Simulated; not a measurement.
Reactions of `[CH3][SnH2][NH][SiH3]`.

Calculated with an electronic-structure code (gas phase, PBE0-D4/def2-TZVP geometries, no zero-point term in ΔE). CBS: MP2 limit from def2 TZ/QZ plus the TZ coupled-cluster correction, frozen cores. This one scheme is used for every species. Double bonds are as drawn, so ΔE can hold a change between cis and trans. DFT in def2-TZVPP. B3LYP here is the variant with VWN-RPA as its local correlation; programs differ in this. def2 core potentials past Kr. For I, Se, Sn outer-core shells are correlated without core-valence functions, which leaves a few kJ/mol of doubt a bond. Scalar relativity is left out up to krypton. Each species was taken in one conformer, which may not be the lowest.

```tsv
reaction	B3LYP-D4 (kJ/mol)	r2SCAN-D4 (kJ/mol)	ωB97M-V (kJ/mol)	MP2/CBS(def2) (kJ/mol)	CCSD(T)/CBS(def2) (kJ/mol)
`[CH3][SnH2][NH][SiH3]` + `B[CH2][AlH][OH]` → `[BH2][SnH2][CH3]` + `[OH][AlH][CH2]N[SiH3]`	161	165	162	175	166
`[CH3][SnH2][NH][SiH3]` + `C#COC=N` → `[CH3][SnH2][O]C=N` + `C#CN[SiH3]`	-78	-78	-73	-75	-73
`[CH3][SnH2][NH][SiH3]` + ethanol → `CC[O][SnH2][CH3]` + `N[SiH3]`	-15	-16	-12	-12	-12
`[CH3][SnH2][NH][SiH3]` + H₂Se → `[CH3][SnH2][SeH]` + `N[SiH3]`	-74	-76	-73	-76	-72
`[CH3][SnH2][NH][SiH3]` → `[NH2][SnH2][CH2][SiH3]`	57	52	54	57	56
`[CH3][SnH2][NH][SiH3]` + `[OH][AlH2]` → `[CH3][SnH2][O][AlH2]` + `N[SiH3]`	-28	-29	-26	-23	-25
`[CH3][SnH2][NH][SiH3]` + `FB(F)I` → `[CH3][SnH2][I]` + `FB(F)N[SiH3]`	-182	-181	-181	-179	-178
`[CH3][SnH2][NH][SiH3]` + `[AlH2][O]/C=N\[SiH3]` → `[CH3][SnH2][O][AlH2]` + `[SiH3]/N=C\N[SiH3]`	-46	-47	-40	-44	-41
`[CH3][SnH2][NH][SiH3]` + `OB(Cl)O[SiH3]` → `[OH][SnH2][NH][SiH3]` + `CB(Cl)O[SiH3]`	74	73	75	73	73
`[CH3][SnH2][NH][SiH3]` → `[CH3][SnH2][SiH2]N`	-11	-15	-8	-3	-5
```

Largest T1 diagnostic: 0.015, for `[AlH2][O]/C=N\[SiH3]`.

Wall-clock times of runs on species here (3 to 15 atoms): PBE0-D4/def2-TZVPP single point (24 runs), 0.56 to 16 s each on 2 to 4 threads, plus one NVIDIA H100 GPU for one of the runs; CCSD(T)/def2-TZVPP single point (24 runs), 1.4 s to 9.4 min each on 2 to 4 threads, plus one NVIDIA H100 GPU for 2 of the runs. They ran on various AMD EPYC, Arm Neoverse and Intel Xeon processors (where recorded). Some hosts and some GPUs were shared with other jobs. The program was a development build.
